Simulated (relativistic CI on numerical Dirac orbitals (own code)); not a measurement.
## Fl12+: sensitivity of the levels to the model

Base calculation: Dirac-Coulomb-Breit CI, orbitals from a KLI potential per configuration, model QED, unscaled Slater integrals.

Configuration list (outside the closed core [Xe] 4f14 5d10): 5f14 6s2 6p6 6d2, 5f14 6s2 6p6 6d 7s, 5f14 6s2 6p6 7s2, 5f14 6s2 6p6 6d 6f, 5f14 6s2 6p5 6d3, 5f14 6s2 6p6 6d 7p, 5f14 6s2 6p6 7s 7p, 5f14 6s2 6p6 6f2, 5f14 6s2 6p6 6f 7s, 5f14 6s2 6p6 6d 6g, 5f14 6s2 6p6 5g2, 5f14 6s2 6p6 5g 7s, 5f14 6s2 6p6 7p2, 5f14 6s2 6p6 6d 5g, 5f14 6s2 6p6 6d 7d, 5f14 6s2 6p6 6f 7p, 5f14 6s2 6p5 6d2 6f, 5f14 6s2 6p6 6d 8s, 5f14 6s2 6p6 5g 7p, 5f14 6s 6p6 6d3, 5f14 6s2 6p6 6g 7s, 5f14 6s2 6p6 6g2, 5f13 6s2 6p6 6d3, 5f14 6s2 6p5 6d2 7s, 5f14 6s2 6p6 6d 8p, 5f14 6s2 6p6 5g 6f, 5f13 6s2 6p6 6d2 5g, 5f14 6s2 6p6 6d 7f, 5f14 6s2 6p5 6d2 6g, 5f14 6s2 6p6 6g 7p. Double excitations out of closed p, d and f shells are left out; levels of such configurations are missing from the list, as are those of other unlisted configurations, and high levels can miss mixing partners. These lack a partner that the ground configuration has and come out too high: 5f14 6s2 6p5 6d2 6f, 5f14 6s2 6p5 6d2 7s, 5f13 6s2 6p6 6d2 5g, 5f14 6s2 6p5 6d2 6g.

The lowest level and the first level of each name with at least 55 % of one term (blank where a level has no safe partner in the second run):

| Level | Base (cm⁻¹) | Shift (cm⁻¹) |
| --- | --- | --- |
| 5f14 6s2 6p6 6d2 3F_2 | 0 | 0 |
| 5f14 6s2 6p6 6d2 3P_0 | 24441 | -3 |
| 5f14 6s2 6p6 6d2 3F_3 | 46884 | -89 |
| 5f14 6s2 6p6 6d2 1G_4 | 61673 | -91 |
| 5f14 6s2 6p6 6d2 3P_1 | 62609 | -87 |
| 5f14 6s2 6p6 6d2 3F_4 | 103520 | -175 |
| 5f14 6s2 6p6 6d2 1S_0 | 140915 | -179 |
| 5f14 6s2 6p6 6d 7s 3D_1 | 224711 | -1520 |
| 5f14 6s2 6p6 6d 7s 3D_2 | 229270 | -1510 |
| 5f14 6s2 6p6 6d 7s 3D_3 | 275477 | -1615 |
| 5f14 6s2 6p6 6d 7s 1D_2 | 286293 | -1587 |
| 5f14 6s2 6p6 6d 7p 3F°_2 | 352454 | -515 |
| 5f14 6s2 6p6 7s2 1S_0 | 455144 | -3053 |
| 5f14 6s2 6p5 6d3 5D°_0 | 457417 | +770 |
| 5f14 6s2 6p6 6d 7p 3P°_0 | 514838 | -478 |
| 5f14 6s2 6p6 6d 6f 3H°_4 | 526545 | +41 |
| 5f14 6s2 6p5 6d3 3P°_1 | 554428 | +565 |

At this charge energies of transitions that change n are usually good to better than 1 %, and those within a shell (Δn = 0) to a few per cent. Terms inside the open d or f shell come out 10 to 20 % too wide with unscaled integrals. Levels and lines within the n = 5 or 6 shells can be off by up to 10 % or somewhat more, and those that change n by about 2 %, since core polarisation is missing.

**Question.** One thing was changed in a second run, which moved the levels as shown. Which?
A. only the first 3 configurations
B. QED terms removed
C. P86 correlation estimate
D. configuration mixing switched off
E. Breit term removed

**Answer.** B. QED terms removed. QED shifts follow the density of s (and p1/2) electrons at the nucleus, so configurations move by their count of such electrons; where none moves, the smaller shifts of p3/2 electrons and of j = l + 1/2 against j = l − 1/2 set the pattern.

LS names give the leading component of a level, which can be under half, so a name can repeat, a term be missing and a line seem to break the LS rules.

Of two timed runs behind this, the shorter took 4.4 s of wall time and the longer 5.9 s, on one thread of Arm Neoverse V2. The hosts were shared, so the times are rough.
